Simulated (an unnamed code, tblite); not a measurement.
Removing an electron: [Co(H2O)4(acac)]2+ (C5H15CoO6²⁺). Charge 2, multiplicity 1. Geometry: r2SCAN-D4/def2-SVP. The unnamed code, gas phase; energy differences of separate SCF runs; the oxidised species was run as a doublet alone.

Cartesian coordinates in Å:
```
Co 0.479 -1.140 0.136
O 0.754 -1.329 -1.757
H 1.655 -1.166 -2.091
H 0.135 -0.868 -2.352
O 0.256 -1.077 2.044
H -0.520 -1.535 2.415
H 0.316 -0.207 2.478
O -1.240 -0.595 -0.171
C -1.608 0.645 -0.278
C -3.075 0.845 -0.468
C -0.729 1.734 -0.205
C 0.652 1.629 0.006
C 1.529 2.837 0.026
O 1.278 0.504 0.178
H -3.270 1.706 -1.123
H -3.552 -0.059 -0.867
H -3.532 1.070 0.512
H -1.150 2.735 -0.321
H 0.991 3.706 0.428
H 1.820 3.080 -1.012
H 2.447 2.652 0.599
O 2.299 -1.865 0.378
H 2.444 -2.531 1.075
H 2.952 -1.160 0.547
O -0.271 -2.966 0.202
H 0.155 -3.661 -0.333
H -1.214 -2.981 -0.048
```

The xTB rows come from tblite. Single mean-field runs in def2-TZVP are fitted with def2-universal-jkfit. The order of the spin states hangs on the level: the quintet lies 0.44 eV below the singlet at PBE0-D4/def2-TZVP, but 0.35 eV above it at PBE-D4/def2-TZVP.

| level | −HOMO (eV) | vertical IE (eV) | −LUMO (eV) | HOMO–LUMO gap (eV) | remarks |
| --- | --- | --- | --- | --- | --- |
| GFN1-xTB | 19.44 | 22.15 | 17.98 | 1.46 | – |
| GFN2-xTB | 17.96 | 20.55 | 16.31 | 1.65 | – |
| PBE-D4/def2-TZVP | 13.50 | 16.15 | 12.41 | 1.10 | restricted SCF unstable in HF (+2 singlet) |
| r2SCAN-D4/def2-TZVP | 13.77 | 16.26 | 12.24 | 1.52 | restricted SCF unstable in HF (+2 singlet) |

Run but left out: HF/def2-TZVP (singlet: restricted singlet, unstable towards broken spin symmetry); PBE0-D4/def2-TZVP, HSE06-D4/def2-TZVP, ωB97M-V/def2-TZVP (charge +3 doublet: ⟨S²⟩ 1.78 to 1.80, where a pure state has 0.75).  Raw xTB energy differences between charge states are shifted by several eV; the methods need an empirical correction for them.

Wall times with 27 atoms in the input: PBE-D4/def2-TZVP single point in the unnamed code (2 runs), 9 to 22 s each on one NVIDIA H100 GPU, with 2 threads; r2SCAN-D4/def2-TZVP single point in the unnamed code (2 runs), 20 to 24 s each on one NVIDIA H100 GPU, with 2 threads. They ran on 2 threads of AMD EPYC 7R13, plus one NVIDIA H100 GPU. The times give a sense of scale, and aren't a controlled comparison. The hosts and some GPUs were shared, so the times are rough. The unnamed code was a development build.
